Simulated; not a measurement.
Program: an electronic-structure code.

Input:

```yaml
crystal:
  periodic: [false, false, false]
  atoms:
    - { symbol: B, position_ang: [-0.994576, -0.149233, -0.021342] }
    - { symbol: Si, position_ang: [-0.184988, 1.65894, -0.537466] }
    - { symbol: F, position_ang: [-0.251918, -1.260435, 0.04676] }
    - { symbol: F, position_ang: [-2.283724, -0.286346, 0.295416] }
    - { symbol: H, position_ang: [2.095045, -3.386919, 1.220182] }
    - { symbol: H, position_ang: [1.546971, -2.931939, 0.93736] }
    - { symbol: H, position_ang: [-1.215382, 2.543324, -1.174288] }
    - { symbol: H, position_ang: [0.316915, 2.335623, 0.7085] }
    - { symbol: H, position_ang: [0.971758, 1.476984, -1.475123] }
basis:
  gaussian: { orbitals: def2-SVP }
hamiltonian:
  xc: blyp
neb:
  order_check: false
  images: 5
  f_tol: 0.05
  max_iterations: 6
  final_atoms:
    - { symbol: B, position_ang: [-0.994576, -0.149233, -0.021342] }
    - { symbol: Si, position_ang: [-0.184988, 1.65894, -0.537466] }
    - { symbol: F, position_ang: [-0.251918, -1.260435, 0.04676] }
    - { symbol: F, position_ang: [-2.283724, -0.286346, 0.295416] }
    - { symbol: H, position_ang: [2.095045, -3.386919, 1.220182] }
    - { symbol: H, position_ang: [1.546971, -2.931939, 0.93736] }
    - { symbol: H, position_ang: [-1.215382, 2.543324, -1.174288] }
    - { symbol: H, position_ang: [0.316915, 2.335623, 0.7085] }
    - { symbol: H, position_ang: [0.971758, 1.476984, -1.475123] }
  initial_path: idpp
```

Command:

```bash
$ dft run input.yaml --threads 2 --pin off --max-ram 3072MiB --backend cpu --events-out ev --progress --plain --runs-dir out
```

Question: Does this input run?

Answer: The input was rejected before any iteration.

```
Error: invalid value for `neb.final_atoms`: is identical to crystal.atoms — the two endpoints must differ for a path to exist
```

The BLYP/def2-SVP path search behind this (9 atoms in its input) lasted 0.03 s of wall time on 2 threads of Arm Neoverse V1. The host was shared, and the program was a development build.
